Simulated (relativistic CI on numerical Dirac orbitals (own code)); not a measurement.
Calculated at this level of theory: Dirac-Coulomb-Breit CI, separate exchange-only KLI orbitals for each configuration, QED by a radiative potential, unscaled Slater integrals (own radial code, finite nucleus).

The strongest absorption lines from the ground level of an ion, among the configurations computed and to levels below about 3020 eV (vacuum wavelength in nm, gf): 0.67672 (0.0022), 0.99414 (0.82), 0.99575 (1.5), 1.0118 (0.021), 1.0261 (0.6), 1.0584 (0.21), 1.0674 (0.0021).

Question: Which ion is it?
A. Hs LXXXVI
B. Lv XCIV
C. Fm LXXVIII
D. Lv XCII

Answer: B. Lv XCIV has 23 electrons and the ground level 3s2 3p6 3d5 2D_5/2; the strongest line goes to 3s2 3p5 3d6 2D°_5/2. The pattern of lines fixes the number of electrons, and along that sequence the line energies rise steadily with the charge (about as its square where n changes within one kind of shell, about linearly where n is kept but much faster in heavy ions where fine structure, which grows about as Z⁴, sets the gap, and irregularly where shells cross), which fixes Z. Configurations outside the model, such as inner-shell arrays, can give stronger lines. At this charge energies of transitions that change n are usually good to better than 1 %, and those within a shell (Δn = 0) to a few per cent.

LS names give the leading component of a level, which can be under half, so a name can repeat, a term be missing and a line seem to break the LS rules.

The calculation behind this took 2.1 s of wall time on one thread (processor not recorded).
